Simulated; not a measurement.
Consider the ligand exchange at a B–N bond: `BN` + `FC([SiH3])S` → `BSC(F)[SiH3]` + NH₃.

Gas-phase electronic energies from the program, PBE0-D4/def2-TZVP geometries. CBS: MP2 limit from def2 TZ/QZ plus the TZ coupled-cluster correction, frozen cores. This one scheme is used for every species. DFT in def2-TZVPP. B3LYP here is the variant with VWN-RPA as its local correlation; programs differ in this. Each species was taken in one conformer, which may not be the lowest.

| level | ΔE (eV) |
| --- | --- |
| r2SCAN-D4 | 0.51 |
| B3LYP-D4 | 0.56 |
| revPBE | 0.50 |
| BLYP | 0.59 |
| PBE0 | 0.54 |
| LC-ωPBE | 0.59 |
| CCSD/def2-SVP | 0.67 |
| MP2/def2-TZVPP | 0.50 |

Problem. What does CCSD(T)/CBS give? (Best estimate.)

Solution. The program gave: +0.50 eV. The listed levels differ from it by 0.01, 0.06, 0.00, 0.09, 0.04, 0.09, 0.17, 0.00 eV.

Largest T1 diagnostic among the species: 0.014.

Leaving LDA and LC-ωPBE aside and taking each functional with its dispersion term where it has one, the values, not all of them listed here, spread over 0.15 eV, from revPBE-D4 to CAM-B3LYP-D4. LDA lies +0.07 eV from PBE without D4. In def2-TZVPP, CCSD(T) changes the Hartree–Fock value by −0.10 eV (the triples alone add −0.03 eV) and MP2 changes it by −0.12 eV.

CCSD(T)/CBS has its own doubt, a few kJ/mol and more with outer-core shells, so smaller differences from it don't rank the levels.

Wall times of runs on species here (4 to 11 atoms): revPBE-D4/def2-TZVPP single point (4 runs), 0.55 to 2.5 s each; PBE0-D4/def2-TZVP vibrational analysis (4 runs), 7.5 s to 2.7 min each. They ran on 2 to 4 threads of AMD EPYC 7R13 or Arm Neoverse V1 (where recorded). Some hosts were shared, so the times are rough. The program was a development build.
